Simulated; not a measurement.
A set of 12 reactions (group exchange), with CCSD(T)/CBS values in kJ/mol:

```csv
reaction,ΔE
`FBB([SiH3])Br` + `FC(F)Cl` → `FBB[SiH3]` + `FC(F)(Cl)Br`,170.0
`[OH][AlH][AlH2]` + `CCC` → `C[CH](C)[AlH][OH]` + `[AlH3]`,26.8
`[SiH3][SiH]1[SiH2]S1` + `C=CCCC` → `C[SiH]1[SiH2]S1` + `C=CCC[SiH3]`,-23.0
`CBNC` + `[GaH2][SnH3]` → `C[BH][SnH2][GaH2]` + CH₃NH₂,148.6
`F[CH](S)[AlH][SiH3]` + `NC[SiH3]` → `[SiH3][CH2][AlH][SiH3]` + `NC(F)S`,-54.9
`[NH2][Zn][AlH][Cl]` + `CF` → `[NH2][Zn][CH2]F` + `[AlH2][Cl]`,75.1
`BOC[SiH2]Cl` + `[NH2][ZnH]` → `[BH2][Zn][NH2]` + `OC[SiH2]Cl`,164.6
`C[Te][GeH3]` + `CC(=S)CF` → `C[Te]C(C)=S` + `F[CH2][GeH3]`,71.3
`[Cl][SnH2][Si](Cl)(Cl)Cl` + `FBr` → `[Cl][SnH2][Br]` + `F[Si](Cl)(Cl)Cl`,-468.3
`CC[O][AlH2]` + `C#CS[SiH3]` → `[AlH2][S][SiH3]` + `C#COCC`,54.8
`NCB[TeH]` + CH₄ → `CB[TeH]` + CH₃NH₂,-1.9
`CC[O][InH][CH3]` + `CCOC` → `C[O][InH][CH3]` + `CCOCC`,8.5
```

Isolated molecules relaxed with PBE0-D4/def2-TZVP; ΔE leaves out vibrations. CBS: MP2 limit from def2 TZ/QZ plus the TZ coupled-cluster correction, frozen cores. This one scheme is used for every species. Functionals use def2-TZVPP. B3LYP here is the variant with VWN-RPA as its local correlation; programs differ in this. Elements past krypton have def2 core potentials. For Br, Ga, Ge, In, Sn, Te outer-core shells are correlated without core-valence functions, which leaves a few kJ/mol of doubt a bond. Scalar relativity is left out up to krypton. Each species was taken in one conformer, which may not be the lowest. Close contacts that the SMILES don't draw, and that count in the energies: Al···S 2.55 Å in `F[CH](S)[AlH][SiH3]`.

(1) Give the mean, mean absolute and largest difference (level minus CCSD(T)/CBS, kJ/mol) for: r2SCAN-D4, PBE0-D4, B3LYP-D4, ωB97X-V, ωB97M-V, B2PLYP, PBE, r2SCAN, B3LYP, HF/def2-TZVPP, SCS-MP2/def2-TZVPP, HF/def2-QZVPP, SCS-MP2/def2-QZVPP, HF/CBS(def2). (An estimate is asked.)

The largest T1 diagnostic in the set is 0.016, for `[NH2][ZnH]` (customary mark 0.02).

CCSD(T)/CBS is a level of theory with its own doubt, and the functionals carry their triple-zeta basis error, so these figures describe this set and don't rank the functionals.

Answers

(1) Computed: 
| level | mean | mean absolute | largest |
| --- | --- | --- | --- |
| r2SCAN-D4 | -0.4 | 2.9 | -10.3 |
| PBE0-D4 | 2.7 | 6.4 | 20.9 |
| B3LYP-D4 | 2.8 | 4.6 | 24.9 |
| ωB97X-V | 1.1 | 5.2 | 14.1 |
| ωB97M-V | -0.1 | 6.4 | 13.4 |
| B2PLYP | 1.5 | 3.0 | 10.3 |
| PBE | 3.4 | 10.0 | 42.1 |
| r2SCAN | -0.5 | 2.9 | -10.5 |
| B3LYP | 2.8 | 5.3 | 16.1 |
| HF/def2-TZVPP | 1.7 | 14.9 | -44.3 |
| SCS-MP2/def2-TZVPP | 0.1 | 3.8 | 8.2 |
| HF/def2-QZVPP | 1.7 | 14.5 | -43.5 |
| SCS-MP2/def2-QZVPP | -0.7 | 3.5 | 7.9 |
| HF/CBS(def2) | 1.7 | 14.4 | -43.3 |

Wall times of runs on species here (2 to 15 atoms): PBE0-D4/def2-TZVPP single point (47 runs), 0.25 to 15 s each on 2 to 4 threads, plus one NVIDIA H100 GPU for 3 of the runs; CCSD(T)/def2-QZVPP single point (6 runs), 3.2 s to 2.9 min each on 2 to 4 threads, plus one NVIDIA H100 GPU for 2 of the runs; MP2/def2-QZVPP single point (37 runs), 4.1 to 48 s each on 2 to 4 threads, plus one NVIDIA H100 GPU for 3 of the runs; PBE0-D4/def2-TZVP vibrational analysis (40 runs), 1.7 s to 5.2 min each on 2 to 4 threads, plus one NVIDIA H100 GPU for 2 of the runs. They ran on various AMD EPYC, Arm Neoverse and Intel Xeon processors (where recorded). Some hosts and some GPUs were shared, so the times are rough. The program was a development build.
